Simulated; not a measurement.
The numbers below are computed, except where a source is named.
Question: All-electron atom: Cf3+ in [Rn] 5f9 (the NIST ground configuration). Level of theory: scalar-relativistic Kohn-Sham, PBE, spin-polarised, spherical densities, finite nucleus; open shells are filled with parallel spins first (spin-orbit coupling, left out, can overturn this in heavy ions); Fermi nuclear charge, rms radius 5.84 fm (estimated from 0.836 A^(1/3) + 0.57 fm) (a radial shooting solver on a logarithmic mesh with Libxc functionals). Some entries of the table are withheld. Estimate them.

orbital  occ.  eigenvalue (hartree)  <r> (bohr)  <r^2> (bohr^2)
1s down     1             -4980.111     0.01240       0.0002180
1s up       1             -4980.111     0.01240       0.0002180
2s up       1             -955.3838     0.05199        0.003227
2s down     1             -955.3830     0.05199        0.003227
2p up       3             -775.3223     0.04935        0.002991
2p down     3             -775.3216     0.04935        0.002991
3s up       1             -246.8574      0.1343         0.02069
3s down     1             -246.8327      0.1343         0.02069
3p up       3             -197.5908      0.1400         0.02278
3p down     3             -197.5646      0.1400         0.02278
3d up       5             -158.8554      0.1278         0.01909
3d down     5             -158.8347      0.1278         0.01908
4s up       1             -65.94883      0.2889         0.09418
4s down     1             -65.93324      0.2890         0.09419
4p up       3             -49.89101      0.3140          0.1119
4p down     3             -49.87821      0.3140          0.1119
4d up       5             -35.14418      0.3247          0.1212
4d down     5             -35.12981      0.3246          0.1211
4f up       7             -20.04569      0.3156          0.1159
4f down     7             -20.02233      0.3156          0.1158
5s up       1             -15.88334      0.5898          0.3888
5s down     1             -15.80808      0.5888          0.3874
5p up       3             -10.77905      0.6673          0.4996
5p down     3             -10.68223      0.6659          0.4976
5d up       5              -5.79104      0.7723          0.6768
5d down     5              -5.67740      0.7709          0.6748
6s up       1              -3.15030       1.284             (1)
6s down     1              -3.04981       1.293             (2)
6p up       3              -1.92076         (3)             (4)
6p down     3              -1.84902         (5)             (6)
5f up       7              -1.25465       1.115           1.498
5f down     2              -1.14417       1.137           1.573

Answer: 
(1) 6s up <r^2> (bohr^2): 1.839
(2) 6s down <r^2> (bohr^2): 1.868
(3) 6p up <r> (bohr): 1.588
(4) 6p up <r^2> (bohr^2): 2.828
(5) 6p down <r> (bohr): 1.610
(6) 6p down <r^2> (bohr^2): 2.908

Time and hardware: the calculation behind this took 0.36 s (wall time) on one thread (processor not recorded).
